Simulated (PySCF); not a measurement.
Input for PySCF:
```python
from pyscf import gto, scf, dft

mol = gto.Mole()
mol.atom = '''
    O    -0.262395    1.207920   -0.014006
    C    -0.414676    0.016799    0.000615
    N     0.434856   -0.993775    0.011091
    H     0.095012   -1.939934    0.023137
    H     1.448207   -0.867797    0.007580
'''
mol.basis = 'aug-cc-pvdz'
mol.charge = 0
mol.spin = 1
mol.verbose = 4
mol.build()

mf = dft.UKS(mol)
mf.xc = 'm06'
mf.kernel()
mf.analyze()
```

Q: Give the number of basis functions at the level M06/aug-cc-pVDZ (PySCF).

A: 87

Q: What is the computed HOMO energy (M06/aug-cc-pVDZ)?

A: -5.86 eV

Q: Estimate the total energy that M06/aug-cc-pVDZ returns for this input.

A: -338.330656 Ry

Q: What <S^2> does M06/aug-cc-pVDZ give?

A: 0.753

Q: What nuclear repulsion energy does M06/aug-cc-pVDZ give?

A: 64.4542 Eh

These values belong to the state on which the SCF converged, which isn't shown to be the lowest.
